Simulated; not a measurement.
A set of 12 reactions (ligand exchange), with CCSD(T)/CBS values in kJ/mol:

```json
{"reaction": "`N[Si](O)(O)O` + `[OH][GaH2]` → `O[Si](O)(O)[O][GaH2]` + NH₃", "ΔE": "-76.4"}
{"reaction": "`C[SiH](O)[Si](O)(O)O` + `C=CS` → `C=CS[Si](O)(O)O` + `C[SiH2]O`", "ΔE": "-79.0"}
{"reaction": "`O[SiH](F)S[SiH2]Cl` + `[SH][GeH3]` → `O[SiH](F)[S][GeH3]` + `S[SiH2]Cl`", "ΔE": "-1.4"}
{"reaction": "`BC(=C)[O][GeH3]` + `[NH2][GeH3]` → `[GeH3][NH][GeH3]` + `BC(=C)O`", "ΔE": "9.8"}
{"reaction": "`F[SiH2][SiH2]Cl` + `BO` → `BO[SiH2]F` + `[SiH3]Cl`", "ΔE": "-114.6"}
{"reaction": "`[OH][GeH]([PH2])[Br]` + H₂Te → `P[TeH]` + `[OH][GeH2][Br]`", "ΔE": "-2.0"}
{"reaction": "`B[SiH2]CS[SiH3]` + HCl → `[SiH3]SC[SiH2]Cl` + BH₃", "ΔE": "-117.5"}
{"reaction": "`CB[SiH2][AlH2]` + `NC[SiH3]` → `CBNC[SiH3]` + `[AlH2][SiH3]`", "ΔE": "-156.5"}
{"reaction": "`C[SiH2][SiH](Cl)Cl` + `BN[SiH](C)C` → `BN([SiH2]C)[SiH](C)C` + `Cl[SiH2]Cl`", "ΔE": "-47.6"}
{"reaction": "`CB[NH][AlH][CH3]` + `C[SeH]` → `[CH3][AlH][Se]C` + `CBN`", "ΔE": "-44.2"}
{"reaction": "`[PH2][GeH2][SH]` + `O[AsH2]` → `PO[AsH2]` + `[SH][GeH3]`", "ΔE": "45.9"}
{"reaction": "`[AlH2][CH]1N[SiH2]1` + `O[SiH](O)O` → `O[SiH](O)[O][AlH2]` + `C1N[SiH2]1`", "ΔE": "-150.5"}
```

Isolated molecules relaxed with PBE0-D4/def2-TZVP; ΔE leaves out vibrations. CCSD(T)/CBS is the MP2 limit (def2-TZVPP, def2-QZVPP) plus CCSD(T) − MP2 in def2-TZVPP, frozen cores. This one scheme is used for every species. Functionals use def2-TZVPP. B3LYP here is the variant with VWN-RPA as its local correlation; programs differ in this. def2 core potentials past Kr. For As, Br, Ga, Ge, Se, Te outer-core shells are correlated without core-valence functions, which leaves a few kJ/mol of doubt a bond. Scalar relativity is left out up to krypton. One conformer a species, not always the lowest. Close contacts that the SMILES don't draw, and that count in the energies: Ga···O 2.20 Å in `O[Si](O)(O)[O][GaH2]`.

Task: Give the mean, mean absolute and largest difference (level minus CCSD(T)/CBS, kJ/mol) for: r2SCAN-D4, PBE0-D4, B3LYP-D4, ωB97M-V, PBE, B3LYP, MP2/def2-TZVPP, SCS-MP2/def2-TZVPP, CCSD(T)/def2-TZVPP, HF/def2-QZVPP, MP2/def2-QZVPP, HF/CBS(def2), MP2/CBS(def2), CCSD/CBS(def2). (Estimate.)

Result: the program gave:
| level | mean | mean absolute | largest |
| --- | --- | --- | --- |
| r2SCAN-D4 | 3.1 | 3.5 | 9.7 |
| PBE0-D4 | 6.2 | 7.2 | 19.7 |
| B3LYP-D4 | 1.8 | 3.8 | 6.9 |
| ωB97M-V | -0.6 | 2.2 | -4.4 |
| PBE | 10.9 | 11.9 | 28.0 |
| B3LYP | 2.7 | 5.7 | 13.8 |
| MP2/def2-TZVPP | -3.1 | 4.4 | -8.9 |
| SCS-MP2/def2-TZVPP | -3.8 | 5.2 | -11.4 |
| CCSD(T)/def2-TZVPP | 0.6 | 2.3 | 6.5 |
| HF/def2-QZVPP | -8.7 | 11.0 | -28.0 |
| MP2/def2-QZVPP | -3.7 | 4.0 | -11.0 |
| HF/CBS(def2) | -8.8 | 11.2 | -28.3 |
| MP2/CBS(def2) | -3.7 | 4.3 | -12.8 |
| CCSD/CBS(def2) | -0.9 | 1.5 | -4.9 |

The largest T1 diagnostic in the set is 0.015, for `[OH][GaH2]` (customary mark 0.02).

CCSD(T)/CBS is a level of theory with its own doubt, and the functionals carry their triple-zeta basis error, so these figures describe this set and don't rank the functionals.

Wall times of runs on species here (2 to 21 atoms): PBE0-D4/def2-TZVPP single point (47 runs), 0.2 to 15 s each on 2 to 4 threads, plus one NVIDIA H100 GPU for 5 of the runs; r2SCAN-D4/def2-TZVPP single point (47 runs), 0.6 to 18 s each on 2 to 4 threads, plus one NVIDIA H100 GPU for 5 of the runs; wB97M-V/def2-TZVPP single point (47 runs), 0.8 to 36 s each on 2 to 4 threads, plus one NVIDIA H100 GPU for 5 of the runs; CCSD(T)/def2-QZVPP single point (11 runs), 0.95 s to 5.6 min each on 2 to 4 threads, plus one NVIDIA H100 GPU for 4 of the runs; PBE0-D4/def2-TZVP relaxation (47 runs), 0.65 s to 1.9 min each on 2 to 4 threads, plus one NVIDIA H100 GPU for 5 of the runs; PBE0-D4/def2-TZVP vibrational analysis (38 runs), 1.5 s to 6.5 min each on 2 to 4 threads, plus one NVIDIA H100 GPU for one of the runs. They ran on various AMD EPYC, Arm Neoverse and Intel Xeon processors (where recorded). Some hosts and some GPUs were shared, and the program was a development build.
